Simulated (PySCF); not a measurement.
# Bonding in `CCN=C1CCCC1`

Compound: C₇H₁₃N.
SMILES with atom numbers: `[CH3:1][CH2:2][N:3]=[C:4]1[CH2:5][CH2:6][CH2:7][CH2:8]1` (hydrogens: H9, H10, H11 on C1; H12, H13 on C2; H14, H15 on C5; H16, H17 on C6; H18, H19 on C7; H20, H21 on C8)

Structure used (GFN2-xTB), in Å, numbered top down from 1:
```xyz
21
C7H13N angstrom
C      3.3781   -0.6270    0.4125
C      2.0898   -0.1046   -0.2105
N      0.9740   -0.5144    0.6010
C     -0.2019   -0.1724    0.3226
C     -0.6954    0.6937   -0.8148
C     -2.2180    0.5773   -0.7585
C     -2.5116    0.3215    0.7209
C     -1.3765   -0.6040    1.1560
H      3.4890   -0.2304    1.4177
H      3.3445   -1.7110    0.4750
H      4.2371   -0.3311   -0.1846
H      1.9828   -0.5003   -1.2302
H      2.1285    0.9910   -0.2908
H     -0.3688    1.7224   -0.6353
H     -0.2748    0.3777   -1.7711
H     -2.7215    1.4665   -1.1366
H     -2.5445   -0.2794   -1.3513
H     -2.4605    1.2596    1.2767
H     -3.4952   -0.1184    0.8797
H     -1.6125   -1.6424    0.9115
H     -1.1517   -0.5574    2.2197
```

Bond orders from the PBE0/pcSseg-1 density (PySCF). Isolated species at its GFN2-xTB geometry (one conformer only).

Task: How far do the computed orders between heavy atoms stray from the drawn ones?

Result: The largest departure is 0.068, at C1–C2 (drawn single, 1.068).

Task: Set the Mayer orders of the bonds beside their lengths.

Result: 
```csv
bond,drawn as,length (Å),Mayer order
C1–C2,single,1.523,1.068
C2–N3,single,1.439,0.960
N3–C4,double,1.256,2.000
C4–C5,single,1.512,0.975
C5–C6,single,1.528,1.021
C6–C7,single,1.530,1.026
C7–C8,single,1.528,1.024
C8–C4,single,1.503,1.009
C1–H9,single,1.086,0.968
C1–H10,single,1.086,0.967
C1–H11,single,1.087,0.963
C2–H12,single,1.099,0.934
C2–H13,single,1.099,0.935
C5–H14,single,1.094,0.928
C5–H15,single,1.091,0.939
C6–H16,single,1.090,0.956
C6–H17,single,1.092,0.952
C7–H18,single,1.092,0.951
C7–H19,single,1.089,0.959
C8–H20,single,1.093,0.934
C8–H21,single,1.088,0.947
```

Bonds between the same two heavy elements. C–C: lowest C4–C5 (0.975, 1.512 Å), highest C1–C2 (1.068, 1.523 Å); in 5 of the 15 pairs the longer bond (by over 0.003 Å) has the higher order (by 0.02 or more). C–N: lowest C2–N3 (0.960, 1.439 Å), highest N3–C4 (2.000, 1.256 Å).

Task: Sum the orders of all bonds at each heavy atom with more than one neighbour and set the sums beside the valence in the SMILES.

Result: C1 3.966 (drawn 4), C2 3.897 (drawn 4), N3 2.960 (drawn 3), C4 3.984 (drawn 4), C5 3.863 (drawn 4), C6 3.955 (drawn 4), C7 3.960 (drawn 4), C8 3.914 (drawn 4). Orders between atoms that aren't bonded are not in these sums.

Mayer orders depend on the basis set.

Time and hardware: the PBE0/pcSseg-1 NMR shielding run behind this (21 atoms in its input) needed 31 s on one thread (processor not recorded).
